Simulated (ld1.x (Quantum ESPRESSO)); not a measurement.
actinium (Ac) ultrasoft: all-electron and pseudo phase curves

```json
{
 "Element": "actinium (Ac)",
 "Generator": "ld1.x (Quantum ESPRESSO) 7.5",
 "Type": "ultrasoft",
 "Functional": "PBE",
 "Relativity": "scalar-relativistic",
 "Frozen core": "[Xe] 4f14 5d10",
 "Valence charge": "11",
 "Reference configuration": "6s2 6p6 6d1 7s2 7p0",
 "Partial waves": "6s (bound): rcut 2.00, rcutus 2.20 bohr; 7s (bound): rcut 2.00, rcutus 2.20 bohr; 6p (bound): rcut 2.55, rcutus 2.65 bohr; 7p (bound, empty): rcut 2.55, rcutus 2.65 bohr; 6d (bound): rcut 2.60, rcutus 3.20 bohr; 6d channel at 1.95 Ry: rcut 2.60, rcutus 3.20 bohr; 5f channel at 0.2 Ry: rcut 3.00, rcutus 3.65 bohr; 5f channel at 1 Ry: rcut 3.00, rcutus 3.65 bohr",
 "Local potential": "all-electron potential smoothed inside 2.05 bohr (lloc = -1)",
 "Core correction": "Bessel-smoothed model core, default radius (core density twice the valence density)",
 "Augmentation charge": "built from norm-conserving waves at rcut, not smoothed further"
}
```

The phase is arctan(r·u′/u) with u = r·R(r), unwrapped; energies in Ry, scanned from -5 to 5 Ry. A pole is an energy at which the radial function vanishes at the test radius. The pseudo phase is shifted by a multiple of π to meet the all-electron one at the reference energy, and phase errors are pseudo minus all-electron; the curves can meet again beyond the range given. Levels narrower than the energy grid can be missing from the lists of poles.

Q: For each channel, where are the poles, and over which energies does the pseudopotential scatter like the atom?

A:

| channel | radius (bohr) | reference energy (Ry) | poles, all-electron | poles, pseudo | unbroken range about the reference energy with phases within 0.05 rad | phase error 1 Ry above the reference energy (rad) |
| --- | --- | --- | --- | --- | --- | --- |
| s | 3.93 | -0.29 | -2.97, 0.83 | -3.03, -1.70, 1.16, 4.97 | not even at the reference energy | +0.078 |
| p | 3.93 | -0.09 | -1.42, 1.86 | -1.49, -1.34, 2.56 | not even at the reference energy | +0.313 |
| d | 3.93 | -0.17 | 0.27, 3.56 | 0.18, 0.98 | not even at the reference energy | -2.582 |
| f | 3.93 | 0.20 | 0.09, 2.33 | 0.05, 3.35 | 0.2 to 0.4 | +1.579 |

A Bessel basis up to 400 Ry misses an occupied level by 0.69 Ry, so cutoffs and ghosts were not judged. Its overlap operator is not positive definite in a basis up to 400 Ry (lowest eigenvalue d -0.03), so the file is unfit for use: the generalised eigenproblem breaks down once the basis is large enough, and its test numbers describe a broken file. The potential misses its own reference levels by up to 0.8 eV.

Phases in the p channel:

```csv
E (Ry),all-electron,pseudo
-5.00,1.451,4.592
-4.74,1.447,4.588
-4.48,1.443,4.584
-4.22,1.438,4.579
-3.96,1.433,4.574
-3.70,1.428,4.568
-3.44,1.421,4.562
-3.18,1.414,4.554
-2.92,1.405,4.544
-2.66,1.393,4.532
-2.40,1.379,4.515
-2.14,1.358,4.490
-1.88,1.319,4.437
-1.62,1.138,3.926
-1.36,-1.662,-1.495
-1.10,-1.770,-1.731
-0.84,-1.826,-1.788
-0.58,-1.890,-1.839
-0.32,-1.990,-1.907
-0.06,-2.188,-2.014
0.20,-2.723,-2.226
0.46,-3.775,-2.759
0.72,-4.300,-3.716
0.98,-4.495,-4.234
1.24,-4.593,-4.441
1.50,-4.654,-4.545
1.76,-4.698,-4.607
2.02,-4.733,-4.651
2.28,-4.766,-4.684
2.54,-4.799,-4.710
2.80,-4.836,-4.734
3.06,-4.886,-4.756
3.32,-4.960,-4.778
3.58,-5.101,-4.801
3.84,-5.484,-4.828
4.10,-6.647,-4.861
4.36,-7.362,-4.904
4.62,-7.576,-4.970
4.88,-7.672,-5.082
```

The run behind this needed 2.3 s of wall time on one thread (processor not recorded).
